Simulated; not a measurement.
The gradient vanishes at this geometry of [SO2(OH)]−.

```xyz
5

S      0.2452     0.4247     0.6235
O      1.5443     0.2146    -0.0676
O     -0.5863     1.4447    -0.0675
O     -0.6049    -1.0477     0.2434
H     -0.5983    -1.0364    -0.7320
```
Charge -1, spin multiplicity 1.

**Question.** A frequency calculation with frozen-core MP2/def2-TZVPD, restricted as run follows. What does it show?

**Answer.** First-order saddle, 182i cm⁻¹. Harmonic wavenumbers (cm⁻¹): 182i, 408, 417, 514, 579, 1025, 1116, 1169, 3688. The lowest imaginary mode moves mainly H5. Stepping along it and relaxing lowers the energy by 0.46 kcal/mol: the bonds are kept, in a shape that is pyramidal, angles summing to 314° (that point against this one: another conformation, H–O–S–O torsions 10/106° against 58°), and the point group is then C1 (minimum).
